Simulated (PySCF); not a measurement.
`C(/C(=C/CC)Br)C`, C6H11Br

Molfile (atoms numbered from 1):
```
C6H11Br
     RDKit          3D

 18 17  0  0  0  0  0  0  0  0999 V2000
   -2.9635   -0.2650   -0.2583 C   0  0  0  0  0  0  0  0  0  0  0  0
   -1.8139    0.2621    0.6011 C   0  0  0  0  0  0  0  0  0  0  0  0
   -0.5420    0.3101   -0.1780 C   0  0  0  0  0  0  0  0  0  0  0  0
    0.5650   -0.3844    0.0315 C   0  0  0  0  0  0  0  0  0  0  0  0
    0.6951   -1.6170    1.4976 Br  0  0  0  0  0  0  0  0  0  0  0  0
    1.8252   -0.2890   -0.7690 C   0  0  0  0  0  0  0  0  0  0  0  0
    2.9182    0.4507    0.0034 C   0  0  0  0  0  0  0  0  0  0  0  0
   -2.7533   -1.2800   -0.5881 H   0  0  0  0  0  0  0  0  0  0  0  0
   -3.1055    0.3604   -1.1371 H   0  0  0  0  0  0  0  0  0  0  0  0
   -3.8877   -0.2717    0.3140 H   0  0  0  0  0  0  0  0  0  0  0  0
   -1.6990   -0.3701    1.4821 H   0  0  0  0  0  0  0  0  0  0  0  0
   -2.0558    1.2741    0.9384 H   0  0  0  0  0  0  0  0  0  0  0  0
   -0.5489    0.9821   -1.0281 H   0  0  0  0  0  0  0  0  0  0  0  0
    2.1773   -1.2944   -1.0151 H   0  0  0  0  0  0  0  0  0  0  0  0
    1.6121    0.2375   -1.7022 H   0  0  0  0  0  0  0  0  0  0  0  0
    3.1396   -0.0623    0.9370 H   0  0  0  0  0  0  0  0  0  0  0  0
    2.5990    1.4654    0.2335 H   0  0  0  0  0  0  0  0  0  0  0  0
    3.8294    0.4979   -0.5877 H   0  0  0  0  0  0  0  0  0  0  0  0
  1  2  1  0
  2  3  1  0
  3  4  2  0
  4  5  1  0
  4  6  1  0
  6  7  1  0
  1  8  1  0
  1  9  1  0
  1 10  1  0
  2 11  1  0
  2 12  1  0
  3 13  1  0
  6 14  1  0
  6 15  1  0
  7 16  1  0
  7 17  1  0
  7 18  1  0
M  END
```

Method: quadratic response LC-wPBE/def2-SVPD first hyperpolarisability, Taylor convention, gas phase in PySCF 2.14.0. Geometry: GFN2-xTB.

The calculation is non-relativistic, which matters for the atoms heavier than Zn.

(1) Give the tensor of the second harmonic β(−2ω;ω,ω) at 1064 nm in the axes of these coordinates.

Results:

(1) In au, Taylor convention; rows are the first index (the induced dipole):
```csv
,xx,yy,zz,xy,xz,yz
x,-14.7,-0.4,+9.7,+17.9,-10.7,-10.8
y,+18.9,+42.3,-0.2,-0.9,-10.2,-2.7
z,-12.1,-3.3,-30.9,-9.9,+9.4,-0.5
```
Norm of βᵢ = ⅓ Σⱼ (βᵢⱼⱼ + βⱼᵢⱼ + βⱼⱼᵢ): 75.3 au, hyper-Rayleigh value 30.7 au.

The PySCF run behind this (18 atoms in its input) needed 58 s (wall time) on one thread of Arm Neoverse V2, with a peak memory of 1.1 GiB. The host was shared, so the time is rough.
